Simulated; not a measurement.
MnCl tetracyanoporphyrin (C24H8ClMnN8). Total charge 0; quintet. Geometry r2SCAN-D4/def2-SVP; atoms count from 1.

```xyz
42

N     1.1181   -4.6162   -3.7145
C     0.8913   -3.7240   -2.9992
C     0.6065   -2.6318   -2.1244
C     0.2855   -2.9334   -0.7921
C     0.2196   -4.2710   -0.2653
C    -0.1160   -4.1521    1.0523
C    -0.2509   -2.7432    1.3135
N    -0.0161   -2.0105    0.1774
C    -0.5888   -2.2083    2.5660
C    -0.7998   -3.1244    3.6409
N    -0.9771   -3.8728    4.5169
C    -0.7348   -0.8400    2.8405
C    -1.0922   -0.3140    4.1316
C    -1.1312    1.0439    3.9990
C    -0.7970    1.3299    2.6287
N    -0.5701    0.1719    1.9286
C    -0.7275    2.6255    2.0942
C    -0.9967    3.7185    2.9728
N    -1.2219    4.6104    3.6889
C    -0.4133    2.9266    0.7601
C    -0.3573    4.2638    0.2309
C    -0.0222    4.1448   -1.0868
C     0.1224    2.7365   -1.3456
N    -0.1313    2.0026   -0.2143
C     0.4668    2.2019   -2.5965
C     0.6929    3.1188   -3.6676
N     0.8718    3.8667   -4.5438
C     0.6054    0.8332   -2.8729
C     0.9518    0.3066   -4.1667
C     0.9913   -1.0512   -4.0340
C     0.6683   -1.3367   -2.6609
N     0.4224   -0.1797   -1.9655
H     0.4076   -5.1752   -0.8428
H    -0.2636   -4.9372    1.7927
H    -1.2864   -0.9194    5.0160
H    -1.3644    1.7967    4.7509
H    -0.5532    5.1675    0.8065
H     0.1171    4.9295   -1.8293
H     1.1369    0.9115   -5.0534
H     1.2158   -1.8045   -4.7881
Mn    0.2116    0.0112    0.0529
Cl    2.4088    0.1276    0.6023
```

Single mean-field runs in def2-SVP are fitted with def2-universal-jkfit.

Question: Estimate the Mulliken populations of the heavy atoms from the PBE0/def2-SVP orbitals of the program.

Answer: 
```json
{"atom": "N1", "charge (e)": "0.04", "spin (α − β)": "0.00", "d electrons": "–"}
{"atom": "C2", "charge (e)": "-0.16", "spin (α − β)": "0.00", "d electrons": "–"}
{"atom": "C3", "charge (e)": "-0.06", "spin (α − β)": "0.00", "d electrons": "–"}
{"atom": "C4", "charge (e)": "0.16", "spin (α − β)": "0.01", "d electrons": "–"}
{"atom": "C5", "charge (e)": "0.02", "spin (α − β)": "0.00", "d electrons": "–"}
{"atom": "C6", "charge (e)": "0.02", "spin (α − β)": "0.00", "d electrons": "–"}
{"atom": "C7", "charge (e)": "0.16", "spin (α − β)": "0.01", "d electrons": "–"}
{"atom": "N8", "charge (e)": "-0.42", "spin (α − β)": "-0.06", "d electrons": "–"}
{"atom": "C9", "charge (e)": "-0.06", "spin (α − β)": "0.00", "d electrons": "–"}
{"atom": "C10", "charge (e)": "-0.16", "spin (α − β)": "0.00", "d electrons": "–"}
{"atom": "N11", "charge (e)": "0.04", "spin (α − β)": "0.00", "d electrons": "–"}
{"atom": "C12", "charge (e)": "0.16", "spin (α − β)": "0.01", "d electrons": "–"}
{"atom": "C13", "charge (e)": "0.02", "spin (α − β)": "0.00", "d electrons": "–"}
{"atom": "C14", "charge (e)": "0.02", "spin (α − β)": "0.00", "d electrons": "–"}
{"atom": "C15", "charge (e)": "0.16", "spin (α − β)": "0.01", "d electrons": "–"}
{"atom": "N16", "charge (e)": "-0.42", "spin (α − β)": "-0.06", "d electrons": "–"}
{"atom": "C17", "charge (e)": "-0.06", "spin (α − β)": "0.00", "d electrons": "–"}
{"atom": "C18", "charge (e)": "-0.16", "spin (α − β)": "0.00", "d electrons": "–"}
{"atom": "N19", "charge (e)": "0.04", "spin (α − β)": "0.00", "d electrons": "–"}
{"atom": "C20", "charge (e)": "0.16", "spin (α − β)": "0.01", "d electrons": "–"}
{"atom": "C21", "charge (e)": "0.02", "spin (α − β)": "0.00", "d electrons": "–"}
{"atom": "C22", "charge (e)": "0.02", "spin (α − β)": "0.00", "d electrons": "–"}
{"atom": "C23", "charge (e)": "0.16", "spin (α − β)": "0.01", "d electrons": "–"}
{"atom": "N24", "charge (e)": "-0.42", "spin (α − β)": "-0.06", "d electrons": "–"}
{"atom": "C25", "charge (e)": "-0.06", "spin (α − β)": "0.00", "d electrons": "–"}
{"atom": "C26", "charge (e)": "-0.16", "spin (α − β)": "0.00", "d electrons": "–"}
{"atom": "N27", "charge (e)": "0.04", "spin (α − β)": "0.00", "d electrons": "–"}
{"atom": "C28", "charge (e)": "0.16", "spin (α − β)": "0.01", "d electrons": "–"}
{"atom": "C29", "charge (e)": "0.02", "spin (α − β)": "0.00", "d electrons": "–"}
{"atom": "C30", "charge (e)": "0.02", "spin (α − β)": "0.00", "d electrons": "–"}
{"atom": "C31", "charge (e)": "0.16", "spin (α − β)": "0.01", "d electrons": "–"}
{"atom": "N32", "charge (e)": "-0.42", "spin (α − β)": "-0.06", "d electrons": "–"}
{"atom": "Mn41", "charge (e)": "0.92", "spin (α − β)": "3.94", "d electrons": "5.03"}
{"atom": "Cl42", "charge (e)": "-0.38", "spin (α − β)": "0.23", "d electrons": "–"}
```
Mulliken values depend strongly on the basis.

Question: Where does the spin sit?

Answer: Summed by element: N -0.25, C 0.08, H 0.00, Mn 3.94, Cl 0.23, of 4 unpaired in all. Largest on single atoms: Mn41 3.94, Cl42 0.23, N8 -0.06.

Question: And the Mayer bond orders between heavy atoms (over 0.3, the first 40 of 41)?

Answer: N8–Mn41 0.55 (2.04 Å); N16–Mn41 0.55 (2.04 Å); N24–Mn41 0.55 (2.04 Å); N32–Mn41 0.55 (2.04 Å); Mn41–Cl42 0.99 (2.27 Å); N1–C2 2.94 (1.17 Å); C2–C3 1.12 (1.43 Å); C3–C4 1.27 (1.40 Å); C3–C31 1.27 (1.40 Å); C4–C5 1.18 (1.44 Å); C4–N8 1.22 (1.37 Å); C5–C6 1.53 (1.36 Å); C6–C7 1.18 (1.44 Å); C7–N8 1.22 (1.37 Å); C7–C9 1.27 (1.40 Å); C9–C10 1.12 (1.43 Å); C9–C12 1.27 (1.40 Å); C10–N11 2.94 (1.17 Å); C12–C13 1.18 (1.44 Å); C12–N16 1.22 (1.37 Å); C13–C14 1.53 (1.36 Å); C14–C15 1.18 (1.44 Å); C15–N16 1.22 (1.37 Å); C15–C17 1.27 (1.40 Å); C17–C18 1.12 (1.43 Å); C17–C20 1.27 (1.40 Å); C18–N19 2.94 (1.17 Å); C20–C21 1.18 (1.44 Å); C20–N24 1.22 (1.37 Å); C21–C22 1.53 (1.36 Å); C22–C23 1.18 (1.44 Å); C23–N24 1.22 (1.37 Å); C23–C25 1.27 (1.40 Å); C25–C26 1.12 (1.43 Å); C25–C28 1.27 (1.40 Å); C26–N27 2.94 (1.17 Å); C28–C29 1.18 (1.44 Å); C28–N32 1.22 (1.37 Å); C29–C30 1.53 (1.36 Å); C30–C31 1.18 (1.44 Å).
